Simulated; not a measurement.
The numbers below are computed, except where a source is named.
Cf IV, configuration [Rn] 5f9.

Level of theory: scalar-relativistic Kohn-Sham, PBEsol, spin-unpolarised, spherical densities, point nucleus (a radial shooting solver on a logarithmic mesh with Libxc functionals).

Energy parts (eV):
part                       energy
total                  -896244.63
kinetic                1088540.45
electron-nucleus      -2298210.12
Hartree                 327621.25
exchange-correlation    -14196.21

Orbitals (lengths in bohr, moments of r in powers of bohr):
orbital  occ.  eigenvalue (eV)   <1/r>
1s          2        -135823.2   139.0
2s          2        -26053.31   32.75
2p          6        -21093.10   26.20
3s          2        -6730.331   11.98
3p          6        -5375.320   10.16
3d         10        -4322.000   9.354
4s          2        -1797.847   5.243
4p          6        -1356.964   4.519
4d         10        -956.0634   4.079
4f         14        -545.3757   3.741
5s          2        -432.6040   2.415
5p          6        -292.1343   2.057
5d         10        -156.2307   1.725
6s          2         -84.8918   1.032
6p          6         -51.4897  0.8086
5f          9         -32.8852   1.179

The highest occupied level is 5f at -32.885 eV. Summed over all electrons, <r^2> = 49.17 bohr^2, which gives a Langevin (diamagnetic) susceptibility term of -38.9 x 10^-6 cm^3/mol. The density falls to 0.001 e/bohr^3 at r = 3.37 bohr. For comparison, the ionisation energy in NIST's Atomic Spectra Database is 37.7 eV (semi-empirical). In exact Kohn-Sham theory the highest level is minus the ionisation energy, but local and semilocal functionals leave it too shallow, through self-interaction and a potential that decays too fast; potentials with the right tail come closer.

Beside tabulated values, note that spin-unpolarised runs miss the spin-polarisation part of the exchange energy of open shells, and scalar-relativistic runs lack spin-orbit coupling.

The run behind this took 0.21 s (wall time) on one thread (processor not recorded).
